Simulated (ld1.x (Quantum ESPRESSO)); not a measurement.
**PBE PAW dataset for terbium, scalar-relativistic all-electron reference.**

- Element: terbium
- Generator: ld1.x (Quantum ESPRESSO) 7.5
- Type: PAW
- Functional: PBE
- Relativity: scalar-relativistic
- Frozen core: [Kr]
- Valence charge: 29
- Reference configuration: 4d10 4f9 5s2 5p6 5d0 6s2 6p0
- Partial waves: 5s (bound): rcut 2.00, rcutus 2.60 bohr; 6s (bound): rcut 2.00, rcutus 2.60 bohr; 5p (bound): rcut 2.10, rcutus 2.35 bohr; 6p (bound, empty): rcut 2.10, rcutus 2.35 bohr; 4d (bound): rcut 1.05, rcutus 1.15 bohr; 5d (bound, empty): rcut 1.05, rcutus 1.15 bohr; 4f (bound): rcut 1.05, rcutus 1.10 bohr; 4f channel at 0.25 Ry: rcut 1.05, rcutus 1.10 bohr
- Local potential: all-electron potential smoothed inside 2.10 bohr (lloc = -1)
- Core correction: Bessel-smoothed model core, default radius (core density twice the valence density)
- Augmentation charge: PSQ, inside the norm-conserving radii

All-electron outer shells of the reference configuration (PBE, scalar-relativistic, ld1.x):

```json
{"shell": "4s", "level (eV)": "-377.63", "outermost node (bohr)": "0.28", "outermost maximum (bohr)": "0.50"}
{"shell": "4p", "level (eV)": "-280.37", "outermost node (bohr)": "0.28", "outermost maximum (bohr)": "0.53"}
{"shell": "4d", "level (eV)": "-146.92", "outermost node (bohr)": "0.26", "outermost maximum (bohr)": "0.55"}
{"shell": "5s", "level (eV)": "-47.48", "outermost node (bohr)": "0.64", "outermost maximum (bohr)": "1.18"}
{"shell": "5p", "level (eV)": "-24.83", "outermost node (bohr)": "0.69", "outermost maximum (bohr)": "1.35"}
{"shell": "6s", "level (eV)": "-3.70", "outermost node (bohr)": "1.60", "outermost maximum (bohr)": "3.54"}
{"shell": "4f", "level (eV)": "-3.03", "outermost node (bohr)": "–", "outermost maximum (bohr)": "0.56"}
{"shell": "5d", "level (eV)": "-1.30", "outermost node (bohr)": "0.78", "outermost maximum (bohr)": "2.12"}
{"shell": "6p", "level (eV)": "-1.17", "outermost node (bohr)": "1.96", "outermost maximum (bohr)": "4.83"}
```

**Question.** Does the generator finish with these settings?

**Answer.** Yes, a potential is produced and its reference levels are reproduced.

**Question.** Is the overlap operator S = 1 + Σ q|β⟩⟨β| positive definite (Bessel basis up to 400 Ry)?

**Answer.** No: its lowest eigenvalue is -0.130, in the p channel, so the generalised eigenproblem breaks down once the basis is large enough.

Its largest configuration-test error is -7.4 meV (4d10 4f9 5s2 5p6 5d0 6s0 6p0). Test run stopped at test 3 of 7 (negative rho).

The ghost test of this file was not conclusive. Its overlap operator is not positive definite in a basis up to 400 Ry (lowest eigenvalue p -0.13), so the file is unfit for use: the generalised eigenproblem breaks down once the basis is large enough, and its test numbers describe a broken file.

The run behind this needed 1.8 s of wall time on one thread (processor not recorded).
